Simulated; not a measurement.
FH3S2Si (`F[SiH](S)S`). Charge 0, multiplicity 1.

Z-matrix (Å, degrees):
```
Si
S 1 2.114
S 1 2.115 2 104.7
F 1 1.596 2 113.1 3 -118.3
H 1 1.477 2 110.5 3 124.1
H 2 1.344 1 93.3 3 -153.3
H 3 1.345 1 93.2 2 -161.1
```

Q: What are the harmonic wavenumbers in cm⁻¹ at PBE0-D4/def2-TZVP (finite differences of forces, unscaled)? (Best estimate.)

A: the program gave: 144, 169, 194, 237, 284, 492, 568, 678, 773, 808, 840, 903, 2256, 2702, 2708.

Q: Is this a minimum?

A: Yes, all 15 modes are real.

Q: Give the ideal-gas thermochemistry at 298.15 K and 1 bar (rigid rotor, harmonic oscillator; point group C1, symmetry number 1).

A: Zero-point energy 82.3 kJ/mol; H(298) − E = 101.6 kJ/mol; entropy 336.4 J/(mol·K), of which translation 168.0, rotation 114.1, vibration 54.4; G(298) − E = 1.3 kJ/mol.

Q: And at 400, 500, 600, 800 and 1000 K?

A: 
```csv
T (K),H − E (kJ/mol),S (J/mol/K),G − E (kJ/mol)
400,112.0,366.2,-34.5
500,123.1,391.1,-72.4
600,135.0,412.7,-112.6
800,160.2,448.9,-198.9
1000,187.0,478.7,-291.7
```

Wall times of runs on this molecule (7 atoms): PBE0-D4/def2-TZVP relaxation, 28 s; PBE0-D4/def2-TZVP vibrational analysis, 1.8 min. They ran on 2 threads of Arm Neoverse V1. The hosts were shared, and the program was a development build.
